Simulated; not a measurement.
Input:

Input:
```yaml
crystal:
  periodic: [false, false, false]
  atoms:
    - {symbol: C, position_ang: [0.87101664, -0.56717927, 0.00373800]}
    - {symbol: C, position_ang: [-0.37659565, -0.17745654, 0.04132116]}
    - {symbol: F, position_ang: [-1.38413608, -1.10613672, 0.16116482]}
    - {symbol: F, position_ang: [-1.05885246, 1.06006760, -0.01191683]}
    - {symbol: Cl, position_ang: [2.01371149, 0.80446521, -0.15498288]}
basis:
  gaussian:
    orbitals: def2-TZVP
hamiltonian:
  xc: b3lyp
  dispersion: d3bj
total_charge: -1
relax: {f_tol: 0.002, max_steps: 150}
```

**Question.** Predict the final energy.

**Answer.** -736.20902 Eh (B3LYP-D3(BJ)/def2-TZVP). The basis has 161 functions. The run takes roughly 50 core-seconds.
